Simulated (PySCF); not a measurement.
Compound: ZrCl4(en), C2H8Cl4N2Zr (singlet state).
Bonds: Zr1–Cl2, Zr1–Cl3, Zr1–N4, Zr1–N7, Zr1–Cl16, Zr1–Cl17, N4–C5, C5–C6, C6–N7. Hydrogens: H8, H9 on N4; H10, H11 on C5; H12, H13 on C6; H14, H15 on N7.

The closed-shell ground state was solved at several levels (PySCF, density fitting, gas phase). Isolated species at its PBE0-D3(BJ)/def2-SVP geometry, gas phase. Atoms past krypton carry effective core potentials; spin–orbit coupling is left out.

```json
{"level": "PBE0/def2-SVPD", "basis functions": "286", "HOMO (eV)": "-8.40", "LUMO (eV)": "-1.87", "gap (eV)": "6.53", "dipole (D)": "8.22"}
{"level": "wB97X-D/pcSseg-1 (def2-TZVP on Zr)", "basis functions": "244", "HOMO (eV)": "-10.29", "LUMO (eV)": "-0.18", "gap (eV)": "10.11", "dipole (D)": "8.74"}
```

Question: Estimate the row for PBE0/pcSseg-1 (def2-TZVP on Zr), a basis of 244 functions; the other rows only guide the guess.

Answer: HOMO -8.40 eV, LUMO -1.83 eV, gap 6.57 eV, dipole 8.59 D.

Question: Over all these levels, which gives the widest orbital gap and which the narrowest?

Answer: wB97X-D/pcSseg-1 (def2-TZVP on Zr) (range-separated hybrid) has the widest, 10.11 eV, and PBE0/def2-SVPD (global hybrid, 25 % exact exchange) the narrowest, 6.53 eV. Functional and basis both differ between the two, so the spread mixes both effects.

Question: How far do the dipole and the HOMO energy spread over the levels?

Answer: The dipole runs from 8.22 to 8.74 D (mean 8.52 D) and the HOMO from -10.29 to -8.40 eV.

Wall times with 17 atoms in the input: PBE0/pcSseg-1 Zr:def2-TZVP NMR shielding, 84 s; wB97X-D/pcSseg-1 Zr:def2-TZVP NMR shielding, 87 s; TDDFT PBE0/def2-SVPD, 2.2 min. They ran on one thread of Arm Neoverse V2. Each time covers all that its run computed. The hosts were shared with other jobs.
